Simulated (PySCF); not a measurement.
CH₇GaO₃ (SMILES O.[CH3][Ga]([OH])[OH]), singlet, at a GFN2-xTB geometry (such geometries of metal compounds can be far from the true shape); HF/6-31G, IEF-PCM(tetrahydrofuran) (PySCF).

Input for PySCF:
```python
from pyscf import gto, scf, solvent

mol = gto.Mole()
mol.atom = '''
    Ga    0.150258   -0.060657   -0.165190
    C     1.577398    1.320481   -0.532396
    H     2.262735    0.996411   -1.314950
    H     2.151956    1.503287    0.371759
    H     1.114010    2.251723   -0.847183
    O     0.442000   -1.486280    0.863602
    H     1.120546   -2.142496    0.747043
    O    -1.301921   -0.228784   -1.184423
    H    -1.323480   -0.380173   -2.123171
    O    -1.184720    0.635654    1.399099
    H    -1.091458   -0.145411    1.961013
    H    -1.999575    0.509407    0.894540
'''
mol.basis = '6-31g'
mol.charge = 0
mol.spin = 0
mol.verbose = 4
mol.build()

mf = scf.RHF(mol)
mf = mf.PCM()
mf.with_solvent.method = 'IEF-PCM'
mf.with_solvent.eps = 7.4257
mf.with_solvent.lebedev_order = 11
mf.kernel()
mf.analyze()
```

Output, abridged:

```
PySCF version 2.14.0

[INPUT] verbose = 4
[INPUT] num. atoms = 12
[INPUT] num. electrons = 68
[INPUT] charge = 0
[INPUT] spin (= nelec alpha-beta = 2S) = 0
[INPUT] symmetry False subgroup None
[INPUT] Mole.unit = angstrom
[INPUT] Symbol           X                Y                Z      unit          X                Y                Z       unit  Magmom
[...]
nuclear repulsion = 415.005037934622
number of shells = 45
number of NR pGTOs = 206
number of NR cGTOs = 77
basis = 6-31g
ecp = {}

******** <class 'pyscf.solvent._attach_solvent.PCMRHF'> ********
method = PCMRHF
initial guess = minao
damping factor = 0
level_shift factor = 0
DIIS = <class 'pyscf.scf.diis.CDIIS'>
diis_start_cycle = 1
diis_space = 8
diis_damp = 0
SCF conv_tol = 1e-09
SCF conv_tol_grad = None
SCF max_cycles = 50
direct_scf = True
direct_scf_tol = 1e-13
******** <class 'pyscf.solvent.pcm.PCM'> (In testing) ********

WARN: PCM is an experimental feature. It is still in testing.
Features and APIs may be changed in the future.

lebedev_order = 11 (50 grids per sphere)
eps = 7.4257
frozen = False
Set gradient conv threshold to 3.16228e-05
Initial guess from minao.
PCM E_diel = -0.000998912557955313
Solvent Energy = -0.000998912557955313
init E= -2188.99558262968
[...]
PCM E_diel = -0.0244985701053736
Solvent Energy = -0.0244985701053736
cycle= 1 E= -2189.341999417  delta_E= -0.346  |g|= 0.779  |ddm|= 2.94
[...]
PCM E_diel = -0.0179039914263756
Solvent Energy = -0.0179039914263756
cycle= 2 E= -2189.43206312774  delta_E= -0.0901  |g|= 0.472  |ddm|= 0.855
[...]
PCM E_diel = -0.01980984848299
Solvent Energy = -0.01980984848299
cycle= 3 E= -2189.47351482467  delta_E= -0.0415  |g|= 0.0488  |ddm|= 0.32
[...]
PCM E_diel = -0.0197072822194802
Solvent Energy = -0.0197072822194802
cycle= 4 E= -2189.47441017899  delta_E= -0.000895  |g|= 0.0129  |ddm|= 0.0775
[...]
PCM E_diel = -0.0197186233549868
Solvent Energy = -0.0197186233549868
cycle= 5 E= -2189.47445198716  delta_E= -4.18e-05  |g|= 0.00388  |ddm|= 0.0132
[...]
PCM E_diel = -0.019740269144708
Solvent Energy = -0.019740269144708
cycle= 6 E= -2189.47446130674  delta_E= -9.32e-06  |g|= 0.000912  |ddm|= 0.00869
[...]
PCM E_diel = -0.0197444344006995
Solvent Energy = -0.0197444344006995
cycle= 7 E= -2189.47446207401  delta_E= -7.67e-07  |g|= 0.000256  |ddm|= 0.00272
[...]
PCM E_diel = -0.0197444791852731
Solvent Energy = -0.0197444791852731
cycle= 8 E= -2189.47446211391  delta_E= -3.99e-08  |g|= 7.6e-05  |ddm|= 0.000579
[...]
PCM E_diel = -0.019744319600309
Solvent Energy = -0.019744319600309
cycle= 9 E= -2189.47446211724  delta_E= -3.33e-09  |g|= 1.61e-05  |ddm|= 0.00017
[...]
PCM E_diel = -0.0197442951434036
Solvent Energy = -0.0197442951434036
cycle= 10 E= -2189.47446211743  delta_E= -1.95e-10  |g|= 3.83e-06  |ddm|= 4.38e-05
[...]
PCM E_diel = -0.0197443036417215
Solvent Energy = -0.0197443036417215
Extra cycle  E= -2189.47446211745  delta_E= -1.46e-11  |g|= 1.99e-06  |ddm|= 5.54e-06
converged SCF energy = -2189.47446211745
**** SCF Summaries ****
Total Energy =                       -2189.474462117449548
Nuclear Repulsion Energy =             415.005037934621612
One-electron Energy =                -3879.861689759066849
Two-electron Energy =                 1275.401934010637433
Two-electron Coulomb Energy =         1381.542539405142634
DFT Exchange-Correlation Energy =     -106.140605394505201
HOMO-LUMO gap [eV] =                    13.946965778919214
**** MO energy ****
[...]
 ** Mulliken pop on meta-lowdin orthogonal AOs  **
 ** Mulliken pop  **
 ** Mulliken atomic charges  **
charge of    0Ga =      1.05536
charge of    1C =     -0.57664
charge of    2H =      0.11030
charge of    3H =      0.11336
charge of    4H =      0.11359
charge of    5O =     -0.82629
charge of    6H =      0.33460
charge of    7O =     -0.82630
charge of    8H =      0.33458
charge of    9O =     -0.59036
charge of   10H =      0.37865
charge of   11H =      0.37916
Dipole moment(X, Y, Z, Debye):  0.62200, -0.89837, -1.08487
```
